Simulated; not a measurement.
Reactions of AlFH₃P, SMILES `[F][AlH][PH2]`.

Program: an electronic-structure code. Geometries: PBE0-D4/def2-TZVP. ΔE: electronic, gas phase. CCSD(T)/CBS adds triple-zeta CCSD(T) − MP2 to the extrapolated MP2 energy (def2 sets, frozen cores). This one scheme is used for every species. DFT in def2-TZVPP. B3LYP here is the variant with VWN-RPA as its local correlation; programs differ in this. For Se outer-core shells are correlated without core-valence functions, which leaves a few kJ/mol of doubt a bond. Scalar relativity is left out up to krypton. One conformer a species, not always the lowest. Close contacts that the SMILES don't draw, and that count in the energies: Al···F 1.96 Å in `FC[S][AlH][F]`.

```
                                                         reaction  ωB97X-V (kJ/mol)  B3LYP-D4 (kJ/mol)  B2PLYP (kJ/mol)
`[F][AlH][PH2]` + `C=C(O)[SiH3]` → `C=C([SiH3])[O][AlH][F]` + PH₃               -90                -96              -95
                     `[F][AlH][PH2]` + H₂S → `[F][AlH][SH]` + PH₃               -69                -69              -71
                `[F][AlH][PH2]` + SiH₄ → `[SiH3][AlH][PH2]` + H–F               184                186              193
                   `[F][AlH][PH2]` + H₂Se → `[F][AlH][SeH]` + PH₃               -74                -74              -76
                  `[F][AlH][PH2]` + `FCS` → `FC[S][AlH][F]` + PH₃               -80                -75              -78
```

(1) Give the CCSD(T)/CBS values in the same order. (Estimate.)

Largest T1 diagnostic: 0.014, for `[SiH3][AlH][PH2]`.

Results:

(1) The calculation gave: -89, -68, 181, -76, -82 kJ/mol.

Wall times of runs on species here (2 to 12 atoms): PBE0-D4/def2-TZVPP single point (13 runs), 0.15 to 4.7 s each on 2 to 4 threads; PBE0-D4/def2-TZVP vibrational analysis (12 runs), 1.2 s to 3 min each on 2 threads. They ran on various AMD EPYC, Arm Neoverse and Intel Xeon processors (where recorded). Some hosts were shared, so the times are rough. The program was a development build.
